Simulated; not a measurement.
`[OH][AlH][CH2]O[SiH3]` + HCl → `[SiH3]O[CH2][AlH][Cl]` + H₂O  (ligand exchange at the Al–O bond)

Program: an electronic-structure code. Geometries: PBE0-D4/def2-TZVP. ΔE: electronic, gas phase. CBS: MP2 limit from def2 TZ/QZ plus the TZ coupled-cluster correction, frozen cores. This one scheme is used for every species. DFT in def2-TZVPP. B3LYP here is the variant with VWN-RPA as its local correlation; programs differ in this. One conformer a species, not always the lowest.

```csv
level,ΔE (kJ/mol)
r2SCAN-D4,-33.6
PBE0-D4,-38.4
ωB97M-V,-32.4
B3LYP,-27.3
HF/def2-TZVPP,-34.6
HF/def2-QZVPP,-34.1
HF/CBS(def2),-34.0
CCSD/CBS(def2),-35.2
```

What does CCSD(T)/CBS give? (Best estimate.)

Computed: -35.4 kJ/mol. The listed levels differ from it by 1.8, -3.0, 3.0, 8.1, 0.8, 1.3, 1.4, 0.2 kJ/mol.

Largest T1 diagnostic among the species: 0.013.

From PBE to PBE0 (25 % exact exchange), in def2-TZVPP and without D4, ΔE moves by −4.0 kJ/mol.

CCSD(T)/CBS has its own doubt, a few kJ/mol and more with outer-core shells, so smaller differences from it don't rank the levels.

Wall-clock times of runs on species here: CCSD(T)/def2-TZVPP single point (4 runs), 0.25 s to 2.4 min each. They ran on 2 to 4 threads of AMD EPYC 7B13 or Arm Neoverse V2 (where recorded). Some shared hosts; development build.
